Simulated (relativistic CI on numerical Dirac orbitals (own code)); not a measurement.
**One change at a time: Ac49+**

Base calculation: Dirac-Coulomb-Breit CI, separate exchange-only KLI orbitals for each configuration, QED by a radiative potential, unscaled Slater integrals.

Configurations in the expansion (outside the closed core [Ar] 3d10): 4s2.4p6.4d4, 4s2.4p6.4d3.4f, 4s2.4p5.4d5, 4s.4p6.4d5, 4s.4p6.4d4.4f, 4s2.4p6.4d3.5s, 4s2.4p6.4d3.5d, 4s2.4p6.4d3.5g, 4p6.4d6, 4p5.4d7, 4s2.4p6.4d2.5s2, 4s2.4p6.4d.4f.5s2, 4s.4p6.4d2.4f.5s2, 4s2.4p6.4d.5s2.5d. Double excitations out of closed p, d and f shells are left out; levels of such configurations are missing from the list, as are those of other unlisted configurations, and high levels can miss mixing partners.

Variants: (1) configuration mixing switched off. Shifts of the energy above 4s2.4p6.4d4 3P_0, in cm⁻¹, for the lowest level and the first level of each name with at least 55 % of one term (blank where a level changes its place among those of its configuration and J or its character, or is not in the variant):

```tsv
Level	Base	Δ(1)
4s2.4p6.4d4 3P_0	0	0
4s2.4p6.4d4 5D_1	353447	-995
4s2.4p6.4d4 5D_0	744601	+5
4s2.4p6.4d4 3H_5	786217	-1103
4s2.4p6.4d4 3G_5	1187966	-436
4s2.4p6.4d4 3P_1	1290981	+2083
4s2.4p6.4d4 1G_4	1297258	+666
```

At this charge energies of transitions that change n are usually good to better than 1 %, and those within a shell (Δn = 0) to a few per cent.

Ionisation energy from the two ground configurations alone: base 2762.03 eV. The NIST ASD value (theoretical) is 2762 eV.

LS names give the leading component of a level, which can be under half, so a name can repeat, a term be missing and a line seem to break the LS rules.

Of two timed runs behind this, the shorter took 2.2 s of wall time and the longer 2.3 s, on one thread of Arm Neoverse N1. The hosts were shared, so the times are rough.
